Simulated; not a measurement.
A nudged elastic band was laid between two geometries of C2H7NOSi (12 atoms, charge 0, multiplicity 1).

Computed with an electronic-structure code, RKS PBE0-D4/def2-SVP.

```
movable images  : 7
climbing image  : yes
spring          : 5.0 eV/Å²
optimiser       : quadratic models (default)
start path      : through a guess of the saddle point
force threshold : 0.03 eV/Å
iteration limit : 60
end points      : relaxed
```

Initial state:

```xyz
12
Properties=species:S:1:pos:R:3
N -1.626 1.322 -0.420
Si -0.815 -0.161 -0.174
C 0.655 -0.249 1.003
C 1.418 -0.697 -0.261
O 0.405 -0.587 -1.273
H -1.140 2.194 -0.588
H -2.590 1.355 -0.725
H -1.902 -1.174 -0.050
H 0.991 0.715 1.414
H 0.619 -0.986 1.817
H 1.785 -1.735 -0.195
H 2.277 -0.051 -0.514
```

Final state:

```xyz
12
Properties=species:S:1:pos:R:3
N -1.807 1.446 0.061
Si -1.409 -0.166 0.511
C 0.501 0.066 0.785
C 1.100 -0.968 -0.144
O 0.342 -0.865 -1.342
H -1.149 2.207 -0.086
H -2.755 1.713 -0.180
H 0.445 -1.666 -1.867
H 0.841 1.080 0.510
H 0.796 -0.115 1.833
H 0.995 -1.978 0.299
H 2.177 -0.808 -0.345
```

What changes between the two ends?

Bonds broken: Si2–O5, Si2–H8. Bonds formed: O5–H8.

What energy profile does the band end with?

The forces met the threshold. The highest image is number 4 of 0 to 8, 2.96 eV above the first end and 1.35 eV above the last; the last end lies 1.61 eV above the first. Neighbouring images differ by up to 1.7 eV, so the band resolves the path poorly. A vibrational analysis at the climbing image gives one clearly imaginary mode, 1444i cm⁻¹: a first-order saddle point. The orbitals stay closed-shell, which can raise the energy where a bond breaks towards radicals; this wasn't checked here.

```tsv
image	path coordinate (Å)	energy (eV)	Si2–O5 (Å)	Si2–H8 (Å)	O5–H8 (Å)
0	0.00	0.00	1.70	1.49	2.68
1	0.62	0.03	1.70	1.49	2.64
2	1.25	0.19	1.70	1.48	2.50
3	1.87	1.25	1.75	1.47	1.99
4	2.50	2.96	1.97	1.59	1.35
5	3.07	1.93	2.33	2.09	0.98
6	3.63	1.69	2.37	2.64	0.96
7	4.20	1.62	2.44	3.08	0.96
8	4.77	1.61	2.64	3.37	0.96
```

What is the geometry of the highest image?


```xyz
12
Properties=species:S:1:pos:R:3
N -1.774 1.347 -0.142
Si -1.029 -0.183 -0.013
C 0.610 -0.086 0.925
C 1.277 -0.846 -0.236
O 0.373 -0.632 -1.327
H -1.312 2.221 0.087
H -2.664 1.484 -0.605
H -0.727 -1.359 -1.034
H 0.972 0.955 0.985
H 0.698 -0.546 1.921
H 1.372 -1.923 -0.006
H 2.280 -0.487 -0.520
```

Run time: 3.5 min on 2 threads of AMD EPYC 7R32 (Zen 2) (shared host), peak memory 0.28 GiB.
